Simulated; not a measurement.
Reactions of CH$_{4}$BrFOSi (`FCO[SiH2]Br`).

Computed with an electronic-structure code on PBE0-D4/def2-TZVP structures; ΔE is electronic, products minus reactants. CCSD(T)/CBS is the MP2 limit (def2-TZVPP, def2-QZVPP) plus CCSD(T) − MP2 in def2-TZVPP, frozen cores. This one scheme is used for every species. Functionals use def2-TZVPP. For Br outer-core shells are correlated without core-valence functions, which leaves a few kJ/mol of doubt a bond. Scalar relativity is left out up to krypton. One conformer a species, not always the lowest.

```tsv
reaction	CCSD(T)/CBS(def2) (kJ/mol)
`FCO[SiH2]Br` + silanol → `O[SiH2][SiH2]Br` + `OCF`	?
`FCO[SiH2]Br` + `N[SiH3]` → `[SiH3]N[SiH2]Br` + `OCF`	22
`FCO[SiH2]Br` + silanol → `[SiH3]O[SiH2]Br` + `OCF`	-25
`FCO[SiH2]Br` + `C#CO` → `C#CO[SiH2]Br` + `OCF`	2
```

(1) Fill in the missing values. (Best estimate.)

Largest T1 diagnostic: 0.013, for `C#CO`.

Answers

(1) The calculation gave: `FCO[SiH2]Br` + silanol → `O[SiH2][SiH2]Br` + `OCF`: +97.1 kJ/mol.

Wall times of runs on species here: CCSD(T)/def2-QZVPP single point (2 runs), 33 to 49 s each. They ran on 4 threads of Arm Neoverse V2. Shared hosts; development build.
